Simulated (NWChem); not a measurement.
```csv
,SMILES,formula,geometry optimised at
A,[F][GeH2][F],GeH2F2,PBE0/def2-SVP
B,[F][ZrH2][F],ZrH2F2,PBE0/def2-SVP
C,[F][TiH2][F],TiH2F2,PBE0/def2-SVP
D,[SH][GeH2][SH],GeH4S2,PBE0/def2-SVP
```

Rank by lowest singlet excitation energy, lowest first, as NWChem gives it at B3LYP/def2-SVPD, TDA; def2 core potentials past Kr. Flexible species stand in one conformer each, which need not be the lowest.

C (3.43 eV), B (4.26 eV), D (5.14 eV), A (8.11 eV)
